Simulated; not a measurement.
Q: Ac2+, 87 electrons, occupied as [Rn] 7s1. Calculated with a radial shooting solver on a logarithmic mesh with Libxc functionals: scalar-relativistic Kohn-Sham, SOGGA, spin-polarised, spherical densities, finite nucleus; open shells are filled with parallel spins first; Fermi nuclear charge, rms radius 5.6697 fm. Some entries of the table are withheld. Estimate them.

orbital  occ.  eigenvalue (eV)  r(max) (bohr)
1s up       1        -106968.5       0.008621
1s down     1        -106968.5       0.008621
2s up       1        -19761.61        0.05082
2s down     1        -19761.60        0.05082
2p up       3        -16610.20        0.04303
2p down     3        -16610.20        0.04303
3s up       1        -4938.642         0.1436
3s down     1        -4938.636         0.1436
3p up       3        -4055.572         0.1455
3p down     3        -4055.566         0.1455
3d up       5        -3247.066         0.1188
3d down     5        -3247.060         0.1188
4s up       1        -1237.309         0.3205
4s down     1        -1237.301         0.3205
4p up       3        -948.2858         0.3409
4p down     3        -948.2764         0.3409
4d up       5        -643.2249         0.3446
4d down     5        -643.2145         0.3446
4f up       7        -314.9388         0.3019
4f down     7        -314.9280         0.3019
5s up       1        -276.5152         0.6740
5s down     1        -276.4962         0.6740
5p up       3        -189.1855         0.7485
5p down     3        -189.1611         0.7485
5d up       5              (1)            (2)
5d down     5              (3)            (4)
6s up       1         -54.5327          1.461
6s down     1         -54.4460          1.461
6p up       3         -33.8740          1.742
6p down     3         -33.6775          1.739
7s up       1         -14.9445          3.401
7s down     0         -13.9589          3.378

A: 
(1) 5d up eigenvalue (eV): -94.2038
(2) 5d up r(max) (bohr): 0.8570
(3) 5d down eigenvalue (eV): -94.1649
(4) 5d down r(max) (bohr): 0.8569

Cost: the run behind this took 2.1 s of wall time on one thread (processor not recorded).
